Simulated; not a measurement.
Task: Isoelectronic series with 20 electrons, all held in the configuration [Ar] 4s2, which need not be the ground one along the series. Calculated with a radial shooting solver on a logarithmic mesh with Libxc functionals: scalar-relativistic Kohn-Sham, PBE, spin-polarised, spherical densities, finite nucleus; Fermi nuclear charge, rms radius of each element as measured or else 0.836 A^(1/3) + 0.57 fm. Total energies (hartree) and mean radii <r> (bohr):

| ion | E (hartree) | 4s | 3p | 3s | 2p |
|---|---|---|---|---|---|
| Ca | -680.32405 | 4.020 | 1.271 | 1.156 | 0.3278 |
| Ni8+ | -1493.17988 | 1.492 | 0.6796 | 0.6740 | 0.2149 |
| Ru24+ | -4139.72759 | 0.7204 | 0.3569 | 0.3653 | 0.1258 |
| Te32+ | -5999.24707 | 0.5718 | 0.2878 | 0.2953 | 0.1037 |
| Nd40+ | -8241.3440 | 0.4721 | 0.2405 | 0.2465 | 0.08788 |
| Er48+ | -10892.0550 | 0.4002 | 0.2060 | 0.2101 | 0.07595 |
| Os56+ | -13985.4908 | 0.3454 | 0.1796 | 0.1819 | 0.06663 |
| Po64+ | -17566.4071 | 0.3019 | 0.1587 | 0.1591 | 0.05911 |
| U72+ | -21694.1353 | 0.2664 | 0.1417 | 0.1401 | 0.05290 |

Estimate the row of Kr16+.

Result: E (hartree) -2642.74771; 4s 0.9696; 3p 0.4680; 3s 0.4750; 2p 0.1591.

Time and hardware: 10 timed runs behind this took 0.13 to 0.15 s of wall time each (median 0.14 s), on one thread (processor not recorded).
